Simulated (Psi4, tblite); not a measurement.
Approach curve of the dimer C3H6O ··· O2S (SMILES CC(C)=O and O=S=O). Monomers: optimised at B3LYP-D3(BJ) (def2-TZVP), held rigid. Orientation: lowest of the rigid-body minima from ten starts at GFN2-xTB (searched outside a hard wall at short contacts). Only R, the distance of the centres of mass, is varied, so the lowest point isn't the relaxed dimer. The shortest distances reach bonding range, where SAPT0 and rigid monomers are unreliable. The table gives interaction energies.

```
R / Å       A      B      C
-----  ------  -----  -----
2.95   -12.77  14.87  12.71
3.17   -15.35   4.15   2.50
3.35   -14.40  -0.50  -1.76
3.58   -11.83  -3.27  -4.13
3.90    -8.34  -4.10  -4.60
4.16    -6.28  -3.73  -4.06
4.69    -3.84  -2.51  -2.65
5.36    -2.28  -1.42  -1.47
6.36    -1.15  -0.67  -0.68
7.64    -0.56  -0.31  -0.31
```

Energies in kcal/mol.

Which curve belongs to which method? The methods are GFN2-xTB (tblite); DF-MP2/aug-cc-pVDZ, frozen core, counterpoise-corrected run with Psi4; DF-SCS-MP2/aug-cc-pVDZ, frozen core, counterpoise-corrected (Psi4).

A is GFN2-xTB; B is SCS-MP2/aug-cc-pVDZ; C is MP2/aug-cc-pVDZ.
